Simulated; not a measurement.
Species: CdBr (charge 0, doublet). SMILES: [Br][Cd]
Geometry: optimised at B3LYP-D3(BJ)/def2-TZVP.

Wanted: atomisation energy, in kcal/mol. Set-up: UHF or UKS for open shells; LANL2DZ with its own core potentials from Na on; atomisation electronic, to ground-state atoms; def2 sets with scalar-relativistic core potentials past Kr; no spin-orbit coupling. First-principles rows: single points at B3LYP-D3(BJ) geometries.

```json
[
 {"species": "[Br][Cd]", "coefficient": "-1", "E at B3LYP/LANL2DZ, Eh": "-61.25854", "E at PBE0/def2-TZVPD, Eh": "-2741.64829"},
 {"species": "Br atom", "coefficient": "+1", "E at B3LYP/LANL2DZ, Eh": "-13.13045", "E at PBE0/def2-TZVPD, Eh": "-2573.81224"},
 {"species": "Cd atom", "coefficient": "+1", "E at B3LYP/LANL2DZ, Eh": "-48.07965", "E at PBE0/def2-TZVPD, Eh": "-167.77479"}
]
```

 1 Eh = 627.5095 kcal/mol.

Question: Compute it at each level from the table.

Answer: 
- B3LYP/LANL2DZ: the sum of coefficient times E is 0.04844 Eh, or 30.40 kcal/mol. Result: 30.4 kcal/mol.
- PBE0/def2-TZVPD: the sum of coefficient times E is 0.06126 Eh, or 38.44 kcal/mol. Result: 38.4 kcal/mol.
